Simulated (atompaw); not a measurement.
Scattering properties, PAW (atompaw) potential for Fr

| Quantity | Value |
| --- | --- |
| Element | francium |
| Generator | atompaw 4.2.0.5 |
| Type | PAW |
| Functional | PBE |
| Relativity | scalar-relativistic |
| Frozen core | [Rn] |
| Valence charge | 1 |
| Reference configuration | 7s1 7p0 |
| Partial waves | 7s (bound): rc 3.00 bohr; 7s channel at 0.2 Ry: rc 3.00 bohr; 7p (bound, empty): rc 3.00 bohr; 7p channel at 1.35 Ry: rc 3.00 bohr; 6d channel at 0.05 Ry: rc 3.00 bohr; 6d channel at 1.25 Ry: rc 3.00 bohr |
| Local potential | bessel scheme, radius 2.05 bohr |
| Core correction | smooth core density matched at 2.10 bohr |
| Augmentation charge | sinc compensation charge, radius 2.25 bohr; PAW radius 3.00 bohr; waves and projectors: custom polynom gramschmidtortho |

The phase is arctan(r·u′/u) with u = r·R(r), unwrapped; energies in Ry, scanned from -2 to 5 Ry. A pole is an energy at which the radial function vanishes at the test radius. The pseudo phase is shifted by a multiple of π to meet the all-electron one at the reference energy, and phase errors are pseudo minus all-electron; the curves can meet again beyond the range given. Levels narrower than the energy grid can be missing from the lists of poles.

```json
{"channel": "s", "radius (bohr)": "3.00", "reference energy (Ry)": "-0.16", "poles, all-electron": "-1.88, 3.96", "poles, pseudo": "-1.89, 3.74", "unbroken range about the reference energy with phases within 0.05 rad": "below 4.6", "phase error 1 Ry above the reference energy (rad)": "-0.001"}
{"channel": "p", "radius (bohr)": "3.00", "reference energy (Ry)": "-0.04", "poles, all-electron": "-0.30", "poles, pseudo": "-0.30", "unbroken range about the reference energy with phases within 0.05 rad": "the whole range", "phase error 1 Ry above the reference energy (rad)": "-0.000"}
{"channel": "d", "radius (bohr)": "3.00", "reference energy (Ry)": "0.05", "poles, all-electron": "1.87", "poles, pseudo": "1.87", "unbroken range about the reference energy with phases within 0.05 rad": "below 3.8", "phase error 1 Ry above the reference energy (rad)": "-0.000"}
```

Note: ghost states, extra bound levels that the all-electron valence spectrum of the same l lacks: s at -28.7 eV, p at -12.2 eV. A true bound ghost makes a file unfit for plane-wave use.

Phases in the p channel:

```csv
E (Ry),all-electron,pseudo
-2.00,1.208,1.207
-1.76,1.128,1.126
-1.52,0.966,0.963
-1.28,0.511,0.503
-1.04,-0.655,-0.662
-0.80,-1.265,-1.266
-0.56,-1.467,-1.468
-0.32,-1.566,-1.566
-0.08,-1.628,-1.628
0.16,-1.675,-1.675
0.40,-1.716,-1.716
0.64,-1.756,-1.757
0.88,-1.800,-1.800
1.12,-1.852,-1.852
1.36,-1.920,-1.920
1.60,-2.016,-2.016
1.84,-2.170,-2.170
2.08,-2.446,-2.448
2.32,-2.957,-2.963
2.56,-3.602,-3.613
2.80,-4.030,-4.040
3.04,-4.257,-4.266
3.28,-4.386,-4.394
3.52,-4.467,-4.475
3.76,-4.524,-4.532
4.00,-4.565,-4.574
4.24,-4.597,-4.607
4.48,-4.623,-4.634
4.72,-4.645,-4.657
4.96,-4.663,-4.677
```

The atompaw run behind this needed 91 s (wall time) on one thread (processor not recorded).
